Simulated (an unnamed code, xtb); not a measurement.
One start, two levels: Al2(mu-H)2F4 (intended: bonds 1 Al–Al, 4 Al–F, 4 Al–H), bond Al1-F4 stretched by 0.5 A.

```xyz
8

Al    -0.0629     0.8698    -0.8810
Al     0.0310    -0.9865     0.8488
H     -1.1693     0.1449     0.3124
F      0.4368     2.8462    -0.2586
F     -0.5581     0.4626    -2.3815
H      1.1390    -0.2528    -0.3337
F      0.5407    -0.5951     2.3485
F     -0.3572    -2.4892     0.3448
```
Charge 0, spin multiplicity 1.

With GFN2-xTB (xtb 6.7.1) the first stationary point (minimum) lies 33.2 kcal/mol below the start; the intended bonds are there; point group D2h.

What does PBE0/def2-TZVP, restricted as run in the unnamed code give from the same start?

The same connectivity: the first stationary point (minimum) lies 41.5 kcal/mol below the start; the intended bonds are there; point group D2h.
Distances (Å): Al1–Al2 2.536, Al1–H3 1.730, Al1–F4 1.633, Al1–F5 1.633, Al1–H6 1.730, Al2–H3 1.730, Al2–H6 1.730, Al2–F7 1.633, Al2–F8 1.633; angles (°): Al2–Al1–H3 42.9, Al2–Al1–F4 118.0, Al2–Al1–F5 118.0, Al2–Al1–H6 42.9, H3–Al1–F4 110.1, H3–Al1–F5 110.1, H3–Al1–H6 85.7, F4–Al1–F5 124.1, F4–Al1–H6 110.1, F5–Al1–H6 110.1, Al1–Al2–H3 42.9, Al1–Al2–H6 42.9, Al1–Al2–F7 118.0, Al1–Al2–F8 118.0 (the first ones only).  Bonds are judged by distance (1.2 times the sum of covalent radii, 1.32 for bridging hydrogen, 1.5 where pieces are held stiffly; atoms across a flat four-ring of two O, N, S or halogen bridges, and doubly bridged s-block atoms, are not joined).
